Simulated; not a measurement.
Consider the ligand exchange at the Al–O bond: `C[O][Al]([CH3])[OH]` + `[GaH2][SeH]` → `[CH3][Al]([OH])[Se][GaH2]` + CH₃OH.

Gas-phase electronic energies from the program, PBE0-D4/def2-TZVP geometries. CBS: MP2 limit from def2 TZ/QZ plus the TZ coupled-cluster correction, frozen cores. This one scheme is used for every species. Functionals use def2-TZVPP. B3LYP here is the variant with VWN-RPA as its local correlation; programs differ in this. For Ga, Se outer-core shells are correlated without core-valence functions, which leaves a few kJ/mol of doubt a bond. Scalar relativity is left out up to krypton. One conformer a species, not always the lowest. Close contacts that the SMILES don't draw, and that count in the energies: Ga···O 2.10 Å in `[CH3][Al]([OH])[Se][GaH2]`.

**Question.** Is it downhill or uphill in electronic energy at CCSD(T)/CBS, and by how much? (An estimate is asked.)

**Answer.** Computed: Downhill: ΔE = -26.5 kJ/mol.

**Question.** What do these levels give: r2SCAN-D4, B97M-V, r2SCANh-D4, ωB97M-V, PBE, PBE0, B3LYP, RPA@PBE/def2-TZVPP, HF/def2-SVP, CCSD/def2-SVP, HF/def2-TZVPP, HF/CBS(def2)? (Estimate.)

**Answer.** Computed: r2SCAN-D4 -23.6, B97M-V -17.5, r2SCANh-D4 -26.0, ωB97M-V -23.0, PBE -18.4, PBE0 -26.6, B3LYP -1.3, RPA@PBE/def2-TZVPP -20.7, HF/def2-SVP -18.3, CCSD/def2-SVP -23.6, HF/def2-TZVPP -9.2, HF/CBS(def2) -5.8 kJ/mol.

Largest T1 diagnostic among the species: 0.012.

From PBE to PBE0 (25 % exact exchange), in def2-TZVPP and without D4, ΔE moves by −8.2 kJ/mol. The D4 term adds −8.7 kJ/mol with B3LYP and −4.5 kJ/mol with PBE0; it sums over pairs of atoms, weighted by their polarisabilities, and B3LYP, whose exchange is more repulsive, gets the larger term.

Wall times of runs on species here (5 to 12 atoms): PBE0-D4/def2-TZVPP single point (4 runs), 1.2 to 7 s each on 2 to 4 threads, plus one NVIDIA H100 GPU for one of the runs; PBE0-D4/def2-TZVP vibrational analysis (4 runs), 29 s to 3.2 min each on 2 to 4 threads, plus one NVIDIA H100 GPU for one of the runs. They ran on AMD EPYC 7R13 or Arm Neoverse V2 (where recorded). Some hosts and some GPUs were shared with other jobs. The program was a development build.
